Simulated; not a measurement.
Valence configurations of the lawrencium ion Lr+ (all share [Rn]). All-electron calculation, Dirac Kohn-Sham, PBE, spin-unpolarised, spherical densities, finite nucleus; open shells fill j = l - 1/2 first; Fermi nuclear charge, rms radius 5.95 fm (estimated from 0.836 A^(1/3) + 0.57 fm). Program: a radial shooting solver on a logarithmic mesh with Libxc functionals. Energies are relative to 5f14 7s2; eigenvalues in eV.

| valence | E (eV) | e(5f5/2) | e(5f7/2) | e(6d3/2) | e(7p1/2) | e(7s1/2) |
|---|---|---|---|---|---|---|
| 5f14 7s2 | 0.000 | -20.945 | -18.291 | - | - | -11.442 |
| 5f14 6d0.5 7s1.5 | 1.450 | -20.189 | -17.537 | -8.157 | - | -11.122 |
| 5f14 7p2 | 8.732 | -23.314 | -20.654 | - | -8.308 | - |
| 5f13 6d1 7s2 | 11.444 | -26.000 | -23.234 | -10.012 | - | -12.197 |
| 5f13 7s2 7p1 | 14.272 | -28.950 | -26.176 | - | -8.675 | -13.556 |
| 5f14 6d1.5 7s0.5 | 4.532 | -18.841 | -16.193 | -7.360 | - | -10.549 |
| 5f14 7s1 7p1 | 4.319 | -22.154 | -19.497 | - | -7.762 | -12.130 |
| 5f14 6d1 7s1 | 2.963 | -19.487 | -16.837 | -7.740 | - | -10.823 |
| 5f13.5 6d1.5 7s1 | 7.943 | -21.926 | -19.221 | -8.395 | - | -11.197 |
| 5f12.5 6d0.5 7s2 7p1 | 21.833 | -31.512 | -28.682 | -12.655 | -8.856 | -13.879 |

NIST lists [Rn] 5f14 7s2 as the ground configuration; this level of theory agrees among the configurations tried. The energies are those of spherical spin-averaged densities, not of single terms.

Run times: 10 timed runs behind this needed 0.26 to 0.3 s of wall time each (median 0.29 s), on one thread (processor not recorded).
